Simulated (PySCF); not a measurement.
FK, triplet, at the geometry of the source list (a higher spin typed on purpose: for a closed-shell molecule this is an excited state).

Input for PySCF:
```python
from pyscf import gto, scf, dft, solvent

mol = gto.Mole()
mol.atom = '''
    K    -0.522700   -0.468500   -0.735200
    F     0.522700    0.468500    0.735200
'''
mol.basis = 'def2-svp'
mol.charge = 0
mol.spin = 2
mol.verbose = 3
mol.build()

mf = dft.UKS(mol)
mf.xc = 'b3lyp'
mf.kernel()
```

Q: What does this run give for the <S^2>, total energy, dipole moment, HOMO energy, nuclear repulsion energy?

A: 
<S^2>: 2.001
total energy: -699.4589 Eh
dipole moment: 1.89 D
HOMO energy: -2.75 eV
nuclear repulsion energy: 44.5112 Eh

These values belong to the state on which the SCF converged, which isn't shown to be the lowest.
